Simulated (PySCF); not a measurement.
Isomers of C5H7ClO3Si, mass 177.985 u with the commonest isotopes. Level of theory: PBE0/pcSseg-1 in PySCF (dipole) on a GFN2-xTB geometry, gas phase. One conformer each, none proved a minimum here; rigid rotors.

**Question.** Order these by rotational constant A, smallest first.
A. `[CH3:1][O:2]/[CH:3]=[C:4](\[Cl:5])[C@H:6]1[O:7][C:8](=[O:9])[SiH2:10]1` with C1–O2–C3–C4 -175°, C3–C4–C6–O7 4°
B. `[CH2:1]=[C:2]([CH3:3])[C@@H:4]1[O:5][Si@@H:6]([Cl:7])[O:8][C:9]1=[O:10]` with C1–C2–C4–O5 19°
C. `[CH2:1]=[C:2]([CH:3]=[O:4])[Si@H:5]([Cl:6])[O:7][C:8]([CH3:9])=[O:10]` with C1–C2–C3–O4 171°, C1–C2–Si5–Cl6 -95°, C2–Si5–O7–C8 -41°, Si5–O7–C8–C9 164°
D. `[CH2:1]=[C:2]([CH3:3])[C@@H:4]1[O:5][Si@H:6]([Cl:7])[O:8][C:9]1=[O:10]` with C1–C2–C4–O5 19°
E. `[CH3:1][SiH2:2]/[CH:3]=[C:4](\[Cl:5])[C:6](=[O:7])[O:8][CH:9]=[O:10]` with C1–Si2–C3–C4 74°, C3–C4–C6–O7 3°, C4–C6–O8–C9 179°, C6–O8–C9–O10 0°
F. `[CH3:1][Si:2]([OH:3])([OH:4])[c:5]1[o:6][cH:7][cH:8][c:9]1[Cl:10]` with C1–Si2–O3–H 67°, C1–Si2–O4–H 165°, C1–Si2–C5–O6 96°

**Answer.** C (1204 MHz), F (1336 MHz), A (1378 MHz), D (1722 MHz), B (2162 MHz), E (2323 MHz).

**Question.** Order these by rotational constant C, smallest first.
A. `[CH3:1][O:2]/[CH:3]=[C:4](\[Cl:5])[C@H:6]1[O:7][C:8](=[O:9])[SiH2:10]1` with C1–O2–C3–C4 -175°, C3–C4–C6–O7 4°
B. `[CH2:1]=[C:2]([CH3:3])[C@@H:4]1[O:5][Si@H:6]([Cl:7])[O:8][C:9]1=[O:10]` with C1–C2–C4–O5 19°
C. `[CH2:1]=[C:2]([CH:3]=[O:4])[Si@H:5]([Cl:6])[O:7][C:8]([CH3:9])=[O:10]` with C1–C2–C3–O4 171°, C1–C2–Si5–Cl6 -95°, C2–Si5–O7–C8 -41°, Si5–O7–C8–C9 164°
D. `[CH3:1][SiH2:2]/[CH:3]=[C:4](\[Cl:5])[C:6](=[O:7])[O:8][CH:9]=[O:10]` with C1–Si2–C3–C4 74°, C3–C4–C6–O7 3°, C4–C6–O8–C9 179°, C6–O8–C9–O10 0°
E. `[CH2:1]=[C:2]([CH3:3])[C@@H:4]1[O:5][Si@@H:6]([Cl:7])[O:8][C:9]1=[O:10]` with C1–C2–C4–O5 19°
F. `[CH3:1][Si:2]([OH:3])([OH:4])[c:5]1[o:6][cH:7][cH:8][c:9]1[Cl:10]` with C1–Si2–O3–H 67°, C1–Si2–O4–H 165°, C1–Si2–C5–O6 96°
G. `[O:1]=[C:2]1[O:3][CH:4]=[C:5]([SiH2:6][CH2:7][Cl:8])[CH2:9][O:10]1` with C4–C5–Si6–C7 116°, C5–Si6–C7–Cl8 64°, O1–C2–O3–C4 -167°, C2–O3–C4–C5 -17°, C4–C5–C9–O10 23°, C5–C9–O10–C2 -30°

**Answer.** D (411.6 MHz), G (428.5 MHz), A (472.0 MHz), E (551.3 MHz), F (598.2 MHz), B (616.6 MHz), C (659.2 MHz).

**Question.** Order these by out-of-plane moment Σ m c² = (Ia + Ib − Ic)/2, smallest first.
A. `[CH2:1]=[C:2]([CH3:3])[C@@H:4]1[O:5][Si@@H:6]([Cl:7])[O:8][C:9]1=[O:10]` with C1–C2–C4–O5 19°
B. `[CH2:1]=[C:2]([CH3:3])[C@@H:4]1[O:5][Si@H:6]([Cl:7])[O:8][C:9]1=[O:10]` with C1–C2–C4–O5 19°
C. `[CH3:1][SiH2:2]/[CH:3]=[C:4](\[Cl:5])[C:6](=[O:7])[O:8][CH:9]=[O:10]` with C1–Si2–C3–C4 74°, C3–C4–C6–O7 3°, C4–C6–O8–C9 179°, C6–O8–C9–O10 0°
D. `[CH2:1]=[C:2]([CH:3]=[O:4])[Si@H:5]([Cl:6])[O:7][C:8]([CH3:9])=[O:10]` with C1–C2–C3–O4 171°, C1–C2–Si5–Cl6 -95°, C2–Si5–O7–C8 -41°, Si5–O7–C8–C9 164°
E. `[O:1]=[C:2]1[O:3][CH:4]=[C:5]([SiH2:6][CH2:7][Cl:8])[CH2:9][O:10]1` with C4–C5–Si6–C7 116°, C5–Si6–C7–Cl8 64°, O1–C2–O3–C4 -167°, C2–O3–C4–C5 -17°, C4–C5–C9–O10 23°, C5–C9–O10–C2 -30°
F. `[CH3:1][O:2]/[CH:3]=[C:4](\[Cl:5])[C@H:6]1[O:7][C:8](=[O:9])[SiH2:10]1` with C1–O2–C3–C4 -175°, C3–C4–C6–O7 4°
G. `[CH3:1][O:2]/[CH:3]=[C:4](/[Cl:5])[C@H:6]1[O:7][C:8](=[O:9])[SiH2:10]1` with C1–O2–C3–C4 176°, C3–C4–C6–O7 -62°
H. `[CH3:1][Si:2]([OH:3])([OH:4])[c:5]1[o:6][cH:7][cH:8][c:9]1[Cl:10]` with C1–Si2–O3–H 67°, C1–Si2–O4–H 165°, C1–Si2–C5–O6 96°

**Answer.** C (37.88 u·Å²), E (38.53 u·Å²), F (44.38 u·Å²), A (52.84 u·Å²), B (73.14 u·Å²), H (76.72 u·Å²), G (102.53 u·Å²), D (115.96 u·Å²).

```json
{"SMILES": "C=C(C)[C@@H]1O[Si@@H](Cl)OC1=O", "point group": "C1", "Ia (u·Å²)": "233.76", "Ib (u·Å²)": "788.59", "Ic (u·Å²)": "916.67", "κ": "-0.89", "μa (D)": "0.14", "μb (D)": "2.53", "μc (D)": "0.02"}
{"SMILES": "C=C(C=O)[Si@H](Cl)OC(C)=O", "point group": "C1", "Ia (u·Å²)": "419.58", "Ib (u·Å²)": "578.95", "Ic (u·Å²)": "766.60", "κ": "-0.22", "μa (D)": "1.09", "μb (D)": "1.32", "μc (D)": "1.06"}
{"SMILES": "CO/C=C(\\Cl)[C@H]1OC(=O)[SiH2]1", "point group": "C1", "Ia (u·Å²)": "366.71", "Ib (u·Å²)": "792.86", "Ic (u·Å²)": "1070.80", "κ": "-0.63", "μa (D)": "1.49", "μb (D)": "0.79", "μc (D)": "0.38"}
{"SMILES": "C=C(C)[C@@H]1O[Si@H](Cl)OC1=O", "point group": "C1", "Ia (u·Å²)": "293.41", "Ib (u·Å²)": "672.43", "Ic (u·Å²)": "819.57", "κ": "-0.76", "μa (D)": "0.85", "μb (D)": "1.35", "μc (D)": "1.78"}
{"SMILES": "C[Si](O)(O)c1occc1Cl", "point group": "C1", "Ia (u·Å²)": "378.32", "Ib (u·Å²)": "619.92", "Ic (u·Å²)": "844.80", "κ": "-0.41", "μa (D)": "1.60", "μb (D)": "0.35", "μc (D)": "0.18"}
{"SMILES": "C[SiH2]/C=C(\\Cl)C(=O)OC=O", "point group": "C1", "Ia (u·Å²)": "217.53", "Ib (u·Å²)": "1086.01", "Ic (u·Å²)": "1227.79", "κ": "-0.94", "μa (D)": "2.75", "μb (D)": "1.98", "μc (D)": "0.15"}
{"SMILES": "CO/C=C(/Cl)[C@H]1OC(=O)[SiH2]1", "point group": "C1", "Ia (u·Å²)": "374.43", "Ib (u·Å²)": "668.39", "Ic (u·Å²)": "837.76", "κ": "-0.59", "μa (D)": "1.26", "μb (D)": "2.99", "μc (D)": "3.20"}
{"SMILES": "O=C1OC=C([SiH2]CCl)CO1", "point group": "C1", "Ia (u·Å²)": "238.36", "Ib (u·Å²)": "1018.18", "Ic (u·Å²)": "1179.47", "κ": "-0.92", "μa (D)": "5.02", "μb (D)": "3.12", "μc (D)": "0.31"}
```

Cost: 8 timed runs behind this (PBE0/pcSseg-1 NMR shielding; inputs of 17 atoms) needed 45 to 84 s of wall time each (median 77 s), on one thread of Arm Neoverse N1 or Arm Neoverse V1. The hosts were shared with other jobs.
